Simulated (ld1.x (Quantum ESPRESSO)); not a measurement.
# Reading a pseudo-wave (francium)

Columns: radius, all-electron u(r) and pseudo u(r) of the 6d shell (level -1.99 eV) of francium in the configuration [Rn] 6d0 7s0.5 7p0; PBE, scalar-relativistic, TM scheme, ld1.x (Quantum ESPRESSO) 7.5.

| r (bohr) | all-electron | pseudo |
| --- | --- | --- |
| 0.210 | -0.0537 | -0.0007 |
| 0.420 | -0.0345 | -0.0056 |
| 0.630 | 0.1263 | -0.0181 |
| 0.840 | 0.1647 | -0.0405 |
| 1.050 | 0.1068 | -0.0733 |
| 1.260 | 0.0112 | -0.1155 |
| 1.470 | -0.0882 | -0.1643 |
| 1.680 | -0.1773 | -0.2163 |
| 1.890 | -0.2515 | -0.2676 |
| 2.100 | -0.3105 | -0.3148 |
| 2.310 | -0.3559 | -0.3553 |
| 2.520 | -0.3897 | -0.3880 |
| 2.730 | -0.4139 | -0.4126 |
| 2.940 | -0.4305 | -0.4298 |
| 3.150 | -0.4410 | -0.4408 |
| 3.360 | -0.4468 | -0.4468 |
| 3.570 | -0.4489 | -0.4489 |
| 3.780 | -0.4480 | -0.4480 |
| 3.990 | -0.4449 | -0.4449 |
| 4.200 | -0.4398 | -0.4398 |
| 4.410 | -0.4331 | -0.4331 |
| 4.620 | -0.4251 | -0.4251 |
| 4.830 | -0.4161 | -0.4161 |
| 5.040 | -0.4063 | -0.4063 |
| 5.250 | -0.3957 | -0.3957 |
| 5.460 | -0.3846 | -0.3846 |

Problem. How many radial nodes do the two functions have?

Solution. The all-electron 6d function has n − l − 1 = 3 (the table is too coarse to show those close to the nucleus); the pseudo-wave has 0, since the states of the same l below it are removed with the core.

Problem. Is the pseudo-wave norm-conserving?

Solution. Yes: the TM scheme keeps the norm inside the radius equal to the all-electron one, which fixes the energy derivative of the logarithmic derivative at the level.

The calculation behind this took 1.5 s of wall time on one thread (processor not recorded).
